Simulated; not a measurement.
A set of 12 reactions (ligand exchange), with CCSD(T)/CBS values in kJ/mol:

```tsv
reaction	ΔE
`[SiH3][O][GeH2][SH]` + `N=C[SeH]` → `[SiH3]/N=C\[SeH]` + `[OH][GeH2][SH]`	55.8
`C[C](=N)[SnH3]` + CH₃NH₂ → `C[NH][SnH3]` + `CC=N`	-11.0
`C[C](=N)[SnH3]` + `OCS` → `SC[O][SnH3]` + `CC=N`	-60.5
`CBC1[SiH2][SiH2]1` + `[SiH3]N[SiH3]` → `CBN([SiH3])[SiH3]` + `C1[SiH2][SiH2]1`	-60.6
`CBBOC` + `FCS` → `CBSCF` + `BOC`	-129.6
`OCC[SiH2]O` + `PS` → `O[SiH2]PS` + `CCO`	-16.2
`[SiH3]B(Cl)[SeH]` + `C[O][Al]([OH])[F]` → `C[O][Al]([F])[O][SiH3]` + `ClB[SeH]`	-116.7
`O[SiH](O)[O][GeH3]` + `[OH][AlH2]` → `O[SiH](O)[O][AlH2]` + `[OH][GeH3]`	-3.5
`[SiH3]C1=CO[SiH2]1` + `OCCO` → `OCCO[SiH3]` + `C1=C[SiH2]O1`	-65.7
`N[SiH2]S[SiH2]N` + `N[SiH](O)Cl` → `N[SiH2]O[SiH](N)Cl` + `N[SiH2]S`	-45.7
`B[SiH2]N[SiH2]F` + HCl → `B[SiH2]Cl` + `N[SiH2]F`	-48.5
`C[SiH2][SnH2][SH]` + `OC(F)F` → `C[SiH2]OC(F)F` + `[SH][SnH3]`	-51.0
```

Isolated molecules relaxed with PBE0-D4/def2-TZVP; ΔE leaves out vibrations. CCSD(T)/CBS adds triple-zeta CCSD(T) − MP2 to the extrapolated MP2 energy (def2 sets, frozen cores). This one scheme is used for every species. Functionals use def2-TZVPP. def2 core potentials past Kr. For Ge, Se, Sn outer-core shells are correlated without core-valence functions, which leaves a few kJ/mol of doubt a bond. Scalar relativity is left out up to krypton. One conformer a species, not always the lowest.

(1) Give the mean, mean absolute and largest difference (level minus CCSD(T)/CBS, kJ/mol) for: PBE-D4, r2SCAN-D4, PBE0-D4, ωB97X-V, ωB97M-V, B2PLYP, PBE, r2SCAN, HF/def2-TZVPP, MP2/def2-TZVPP, CCSD/def2-TZVPP, CCSD(T)/def2-TZVPP, HF/def2-QZVPP, MP2/CBS(def2). (An estimate is asked.)

The largest T1 diagnostic in the set is 0.014, for `[SiH3]C1=CO[SiH2]1` (customary mark 0.02).

CCSD(T)/CBS is a level of theory with its own doubt, and the functionals carry their triple-zeta basis error, so these figures describe this set and don't rank the functionals.

Results:

(1) Computed: 
```csv
level,mean,mean absolute,largest
PBE-D4,5.3,9.4,23.6
r2SCAN-D4,0.0,2.6,-7.7
PBE0-D4,3.5,6.1,13.1
ωB97X-V,-0.4,2.0,-6.8
ωB97M-V,0.0,1.8,-7.3
B2PLYP,-3.0,3.1,-7.6
PBE,4.1,9.4,20.9
r2SCAN,-0.4,2.7,-8.0
HF/def2-TZVPP,-10.9,15.2,-36.6
MP2/def2-TZVPP,-0.4,2.8,-9.2
CCSD/def2-TZVPP,-1.0,3.8,-8.1
CCSD(T)/def2-TZVPP,0.3,2.1,-4.9
HF/def2-QZVPP,-11.7,16.2,-39.2
MP2/CBS(def2),-0.7,2.4,-9.0
```

Wall-clock times of runs on species here (2 to 15 atoms): PBE-D4/def2-TZVPP single point (46 runs), 0.25 to 7 s each on 2 to 4 threads, plus one NVIDIA H100 GPU for 4 of the runs; B97M-V/def2-TZVPP single point (29 runs), 0.7 to 12 s each on 2 to 4 threads, plus one NVIDIA H100 GPU for one of the runs; CCSD(T)/def2-QZVPP single point (7 runs), 0.95 to 47 s each on 2 to 4 threads, plus one NVIDIA H100 GPU for 3 of the runs; PBE0-D4/def2-TZVP vibrational analysis (29 runs), 1.5 s to 4 min each on 2 to 4 threads, plus one NVIDIA H100 GPU for one of the runs. They ran on various AMD EPYC, Arm Neoverse and Intel Xeon processors (where recorded). Some hosts and some GPUs were shared, so the times are rough. The program was a development build.
